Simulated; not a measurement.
Results of a calculation; reference values are marked as such.
Species: Yb IV. Configuration: [Kr] 4d10 4f13 5s2 5p5 6p1 (not the ground configuration). Level of theory: Dirac Kohn-Sham, BLYP, spin-unpolarised, spherical densities, finite nucleus; open shells fill j = l - 1/2 first; Fermi nuclear charge, rms radius 5.3108 fm (a radial shooting solver on a logarithmic mesh with Libxc functionals).

Unscreened Slater integrals over Kohn-Sham orbitals (cm^-1). Large and small components are both included. Empty in this configuration: 6p3/2.

integral,value
"F0(6p1/2,6p1/2)",61242
"F0(6p1/2,4f7/2)",80668
"G4(6p1/2,4f7/2)",3055.1
"F0(6p1/2,4f5/2)",80757
"G2(6p1/2,4f5/2)",3298.4
"F0(6p1/2,5p3/2)",75886
"G2(6p1/2,5p3/2)",5879.8
"F0(6p1/2,6p3/2)",59611
"G2(6p1/2,6p3/2)",32290
"F0(4f7/2,4f7/2)",280580
"F2(4f7/2,4f7/2)",131890
"F4(4f7/2,4f7/2)",82450
"F6(4f7/2,4f7/2)",59231
"F0(4f7/2,4f5/2)",282880
"F2(4f7/2,4f5/2)",133070
"F4(4f7/2,4f5/2)",83207
"G2(4f7/2,4f5/2)",132670
"G4(4f7/2,4f5/2)",82969
"G6(4f7/2,4f5/2)",59613
"F0(4f7/2,5p3/2)",170840
"F2(4f7/2,5p3/2)",56790
"G2(4f7/2,5p3/2)",28438
"G4(4f7/2,5p3/2)",22138
"F0(4f7/2,6p3/2)",76989
"F2(4f7/2,6p3/2)",11032
"G2(4f7/2,6p3/2)",3068.3
"G4(4f7/2,6p3/2)",2792.8
"F0(4f5/2,4f5/2)",285230
"F2(4f5/2,4f5/2)",134290
"F4(4f5/2,4f5/2)",83999
"F0(4f5/2,5p3/2)",171360
"F2(4f5/2,5p3/2)",56226
"G2(4f5/2,5p3/2)",27593
"G4(4f5/2,5p3/2)",21579
"F0(4f5/2,6p3/2)",77069
"F2(4f5/2,6p3/2)",10856
"G2(4f5/2,6p3/2)",3009.3
"G4(4f5/2,6p3/2)",2738.5
"F0(5p3/2,5p3/2)",141460
"F2(5p3/2,5p3/2)",76437
"F0(5p3/2,6p3/2)",72603
"F2(5p3/2,6p3/2)",19969
"G0(5p3/2,6p3/2)",4106.5
"G2(5p3/2,6p3/2)",5654.3
"F0(6p3/2,6p3/2)",58160
"F2(6p3/2,6p3/2)",31921

The run behind this needed 0.17 s (wall time) on one thread of Arm Neoverse V2. The host was shared with other jobs.
